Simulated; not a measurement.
One change: `NC(=S)[SiH2][SiH3]` becomes `NC([SiH3])=S`.

PBE0-D4/def2-TZVP geometries, multiplicity 1. Each molecule was computed in one conformer, which needn't be the lowest.

```json
{"property": "HOMO energy (PBE/def2-TZVPP) / eV", "`NC(=S)[SiH2][SiH3]`": "-5.11"}
{"property": "HOMO energy (B3LYP/def2-TZVPP) / eV", "`NC(=S)[SiH2][SiH3]`": "-6.01"}
{"property": "HOMO energy (ωB97M-V/def2-TZVPP) / eV", "`NC(=S)[SiH2][SiH3]`": "-8.38"}
{"property": "size of the dipole moment (PBE/def2-TZVPP) / D", "`NC(=S)[SiH2][SiH3]`": "3.58"}
{"property": "LUMO energy (PBE/def2-TZVPP) / eV", "`NC(=S)[SiH2][SiH3]`": "-2.35"}
{"property": "size of the dipole moment (ωB97M-V/def2-TZVPP) / D", "`NC(=S)[SiH2][SiH3]`": "3.71"}
```

(1) What does the change do to each property? (Estimate.)

Results:

(1) The program gave:
```csv
property,`NC([SiH3])=S`,shift
HOMO energy (PBE/def2-TZVPP) / eV,-5.06,0.05
HOMO energy (B3LYP/def2-TZVPP) / eV,-5.97,0.04
HOMO energy (ωB97M-V/def2-TZVPP) / eV,-8.34,0.04
size of the dipole moment (PBE/def2-TZVPP) / D,3.74,0.16
LUMO energy (PBE/def2-TZVPP) / eV,-2.34,0.01
size of the dipole moment (ωB97M-V/def2-TZVPP) / D,3.90,0.19
```

The zero-point energy changes by -45.0 kJ/mol with -9 modes. Dipoles are sizes alone; their direction can turn.

Positive LUMOs are unbound, so they and the gaps depend on the basis.

B3LYP here is the variant with VWN-RPA as its local correlation; programs differ in this.

Wall-clock times of runs on species here (9 to 12 atoms): PBE0-D4/def2-TZVPP single point (2 runs), 4.2 to 4.8 s each; B97M-V/def2-TZVPP single point (2 runs), 12 s each; wB97M-V/def2-TZVPP single point (2 runs), 17 s each; PBE0-D4/def2-TZVP relaxation (2 runs), 32 to 67 s each; PBE0-D4/def2-TZVP vibrational analysis (2 runs), 2.5 to 3.4 min each. They ran on 2 to 4 threads of Arm Neoverse V1. The hosts were shared with other jobs. The program was a development build.
